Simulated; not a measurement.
**Ligand exchange through a proton shuttle**

Start structure (SiNH₈OF, singlet), relaxed at PBE0-D4/def2-TZVP:

```csv
atom,x (Å),y (Å),z (Å)
Si1,-0.3658,0.1841,1.0236
H2,-0.6851,-1.1982,0.5035
H3,0.8389,0.1761,1.8969
H4,-1.4801,0.2818,2.0432
O5,-0.7432,1.5192,0.0988
H6,0.7740,-0.1231,-1.4872
N7,1.1936,0.0973,-0.5889
H8,-0.8433,-1.5905,-0.9782
F9,-0.7029,-1.7383,-1.8933
H10,-1.5232,1.9632,0.4386
H11,1.9181,-0.5864,-0.4032
H12,1.6190,1.0147,-0.6538
```

The step: SiH₄O ([OH][SiH3]) + NH₃ + HF → SiNH₅O ([NH2][SiH2][OH]) + HF + H₂; bonds formed: Si1–N7, H2–H8, H6–F9; bonds broken: Si1–H2, H6–N7, H8–F9. Basis: def2-TZVPP and def2-QZVPP; cores frozen in the correlated methods. Extrapolation: Hartree–Fock as exp(−7.88 √X), correlation as X^−2.97. Energies below are by CCSD(T) at an estimated basis limit (MP2 extrapolated from triple and quadruple zeta, plus CCSD(T) − MP2 in triple zeta).

**Question.** What are the electronic barrier and the energy of the step, from the start structure to the end structure? (Judge from chemistry; the value comes from the calculation.)

**Answer.** The calculation gives: Barrier 88.1 kJ/mol; step energy -58.2 kJ/mol (downhill); reverse barrier, their difference, 146.3 kJ/mol. Barrier and step energy count from the start structure, the reverse barrier from the end structure.

The saddle point: One imaginary mode of 755i cm⁻¹.
```tsv
pair	start (Å)	saddle (Å)	end (Å)
Si1–N7	2.24	1.86	1.74
H2–H8	1.54	0.95	0.75
H6–F9	2.23	1.42	0.96
Si1–H2	1.51	1.88	3.83
H6–N7	1.02	1.09	1.69
H8–F9	0.94	1.23	2.49
```

Zero-point energy (harmonic, PBE0-D4): ZPE is 238.0 kJ/mol at the start and 229.0 kJ/mol at the saddle, so the barrier goes from 88.1 to 79.1 kJ/mol.

No T1 diagnostic of these runs exceeds 0.012.

Labels in which every atom is bracketed show which atoms are joined, not bond orders.

For scale, one of the runs: CCSD(T)/def2-TZVPP, 247 basis functions, launched by `dft run in.yaml --threads 4 --pin off --events-out ev --progress --plain --max-ram 9574MiB`. The run took 2 min on 4 CPU threads of an Arm Neoverse V2 (shared host), with 5.2 GiB of host memory at its peak.
